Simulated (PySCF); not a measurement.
Isomers of C7H11NSi2, mass 165.043 u with the commonest isotopes. Method: PBE0/pcSseg-1 in PySCF (dipole) on a GFN2-xTB geometry, gas phase. One conformer each, none proved a minimum here; rigid rotors.

**Question.** Order these by rotational constant B, smallest first.
A. `[CH2:1]=[CH:2][CH2:3][SiH2:4][C:5]#[C:6][SiH2:7][CH2:8][C:9]#[N:10]` with C1–C2–C3–Si4 -105°, C2–C3–Si4–C5 -178°, C6–Si7–C8–C9 180°
B. `[CH:1]#[C:2][SiH2:3][Si@H:4]1[CH2:5][C@H:6]([CH2:7][C:8]#[N:9])[CH2:10]1` with C2–Si3–Si4–C5 -42°, C5–C6–C7–C8 179°, Si3–Si4–C5–C6 95°, Si4–C5–C6–C7 141°, C5–C6–C10–Si4 -18°, Si3–Si4–C10–C6 -96°
C. `[CH3:1][C:2]1=[CH:3][Si@H:4]([CH2:5][C:6]#[N:7])[CH:8]=[CH:9][SiH2:10]1` with C3–Si4–C5–C6 66°
D. `[CH3:1][C:2]1=[CH:3][SiH2:4][CH2:5][CH:6]=[CH:7][Si@H:8]1[C:9]#[N:10]` with C2–C3–Si4–C5 12°, C3–Si4–C5–C6 -70°, Si4–C5–C6–C7 74°, C6–C7–Si8–C9 -177°
E. `[CH:1]#[C:2][Si@H:3]([CH2:4][SiH3:5])[n:6]1[cH:7][cH:8][cH:9][cH:10]1` with C2–Si3–C4–Si5 -168°, C2–Si3–N6–C7 51°

**Answer.** A (228.3 MHz), B (552.1 MHz), C (637.4 MHz), D (744.1 MHz), E (919.0 MHz).

**Question.** Order these by dipole moment, largest first.
A. `[CH3:1][C:2]1=[CH:3][SiH2:4][CH2:5][CH:6]=[CH:7][Si@H:8]1[C:9]#[N:10]` with C2–C3–Si4–C5 12°, C3–Si4–C5–C6 -70°, Si4–C5–C6–C7 74°, C6–C7–Si8–C9 -177°
B. `[CH:1]#[C:2][SiH2:3][Si@H:4]1[CH2:5][C@H:6]([CH2:7][C:8]#[N:9])[CH2:10]1` with C2–Si3–Si4–C5 -42°, C5–C6–C7–C8 179°, Si3–Si4–C5–C6 95°, Si4–C5–C6–C7 141°, C5–C6–C10–Si4 -18°, Si3–Si4–C10–C6 -96°
C. `[cH:1]1[cH:2][cH:3][c:4]([SiH:5]2[CH2:6][SiH2:7][CH2:8]2)[n:9][cH:10]1` with C3–C4–Si5–C6 49°
D. `[CH2:1]=[CH:2][CH2:3][SiH2:4][C:5]#[C:6][SiH2:7][CH2:8][C:9]#[N:10]` with C1–C2–C3–Si4 -105°, C2–C3–Si4–C5 -178°, C6–Si7–C8–C9 180°

**Answer.** D (4.52 D), A (4.19 D), B (3.89 D), C (1.99 D).

**Question.** Order these by rotational constant A, largest first.
A. `[CH:1]#[C:2][SiH2:3][Si@H:4]1[CH2:5][C@H:6]([CH2:7][C:8]#[N:9])[CH2:10]1` with C2–Si3–Si4–C5 -42°, C5–C6–C7–C8 179°, Si3–Si4–C5–C6 95°, Si4–C5–C6–C7 141°, C5–C6–C10–Si4 -18°, Si3–Si4–C10–C6 -96°
B. `[CH:1]#[C:2][Si@H:3]([CH2:4][SiH3:5])[n:6]1[cH:7][cH:8][cH:9][cH:10]1` with C2–Si3–C4–Si5 -168°, C2–Si3–N6–C7 51°
C. `[CH3:1][C:2]1=[CH:3][SiH2:4][CH2:5][CH:6]=[CH:7][Si@H:8]1[C:9]#[N:10]` with C2–C3–Si4–C5 12°, C3–Si4–C5–C6 -70°, Si4–C5–C6–C7 74°, C6–C7–Si8–C9 -177°
D. `[CH2:1]=[CH:2][CH2:3][SiH2:4][C:5]#[C:6][SiH2:7][CH2:8][C:9]#[N:10]` with C1–C2–C3–Si4 -105°, C2–C3–Si4–C5 -178°, C6–Si7–C8–C9 180°
E. `[cH:1]1[cH:2][cH:3][c:4]([SiH:5]2[CH2:6][SiH2:7][CH2:8]2)[n:9][cH:10]1` with C3–C4–Si5–C6 49°

**Answer.** D (5071 MHz), E (2464 MHz), C (1564 MHz), A (1509 MHz), B (969.9 MHz).

```json
{"SMILES": "C=CC[SiH2]C#C[SiH2]CC#N", "point group": "C1", "Ia (u·Å²)": "99.67", "Ib (u·Å²)": "2213.77", "Ic (u·Å²)": "2268.00", "κ": "-1.00", "μa (D)": "4.47", "μb (D)": "0.67", "μc (D)": "0.19"}
{"SMILES": "C#C[SiH2][Si@H]1C[C@H](CC#N)C1", "point group": "C1", "Ia (u·Å²)": "335.00", "Ib (u·Å²)": "915.42", "Ic (u·Å²)": "1100.33", "κ": "-0.82", "μa (D)": "2.32", "μb (D)": "2.32", "μc (D)": "2.09"}
{"SMILES": "CC1=C[SiH2]CC=C[Si@H]1C#N", "point group": "C1", "Ia (u·Å²)": "323.17", "Ib (u·Å²)": "679.22", "Ic (u·Å²)": "938.71", "κ": "-0.60", "μa (D)": "4.08", "μb (D)": "0.49", "μc (D)": "0.83"}
{"SMILES": "CC1=C[Si@H](CC#N)C=C[SiH2]1", "point group": "C1", "Ia (u·Å²)": "325.71", "Ib (u·Å²)": "792.90", "Ic (u·Å²)": "1041.80", "κ": "-0.71", "μa (D)": "3.81", "μb (D)": "2.15", "μc (D)": "0.79"}
{"SMILES": "c1ccc([SiH]2C[SiH2]C2)nc1", "point group": "–", "Ia (u·Å²)": "205.12", "Ib (u·Å²)": "913.17", "Ic (u·Å²)": "1001.91", "κ": "-0.95", "μa (D)": "0.80", "μb (D)": "1.83", "μc (D)": "0.00"}
{"SMILES": "C#C[Si@H](C[SiH3])n1cccc1", "point group": "C1", "Ia (u·Å²)": "521.05", "Ib (u·Å²)": "549.91", "Ic (u·Å²)": "927.55", "κ": "0.76", "μa (D)": "1.80", "μb (D)": "0.69", "μc (D)": "0.30"}
```

Run times: 6 timed runs behind this (PBE0/pcSseg-1 NMR shielding; inputs of 21 atoms) needed 36 s to 1.8 min of wall time each (median 62 s), on one thread of various AMD EPYC and Arm Neoverse processors. The hosts were shared, so the times are rough.
